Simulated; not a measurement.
All-electron atom: Sg in [Rn] 5f14 6d3 7s2 7p1 (not the ground configuration). Method: Dirac Kohn-Sham, exchange-only PBE, spin-unpolarised, spherical densities, finite nucleus; open shells fill j = l - 1/2 first; Fermi nuclear charge, rms radius 5.97 fm (estimated from 0.836 A^(1/3) + 0.57 fm); computed with a radial shooting solver on a logarithmic mesh with Libxc functionals.

Normalised radial functions P(r) = r R(r) (large component), r in bohr:

```
   r/bohr * 6d3/2, o 7p1/2 (the largest magnitude, 0.741, reaches the edge; | marks zero, & curves that meet)
 0.001307                             &
 0.001829                             &
 0.002559                             *o
 0.003609                             *o
 0.005051                             *o
 0.007068                             *o
  0.00989                             * o
  0.01395                             |*o
  0.01952                             |*o
  0.02732                             | &
  0.03823                             o   *
  0.05392                           o |     *
  0.07546                          o  |     *
   0.1056                            o|  *
   0.1478                         *   | o
   0.2084                     *       |   o
   0.2916                          * o|
   0.4081                        o    |       *
   0.5711                            o|           *
   0.8056                           * |      o
    1.127          *                  |      o
    1.577  *                      o   |
    2.207     *        o              |
    3.114         o    *              |
    4.357            o         *      |
    6.097                   o       * |
    8.532                        o   *|
    12.03                            o*
    16.84                             &
```

6d3/2: eigenvalue -5.018 eV, 3 radial nodes at r = 0.124, 0.323, 0.783 bohr, <r> = 2.19 bohr, 90 % of the charge inside 3.42 bohr. 7p1/2: eigenvalue -2.335 eV, 5 radial nodes at r = 0.0402, 0.121, 0.277, 0.595, 1.43 bohr, <r> = 4.08 bohr, 90 % of the charge inside 6.34 bohr.

Time and hardware: the calculation behind this took 0.29 s of wall time on one thread (processor not recorded).
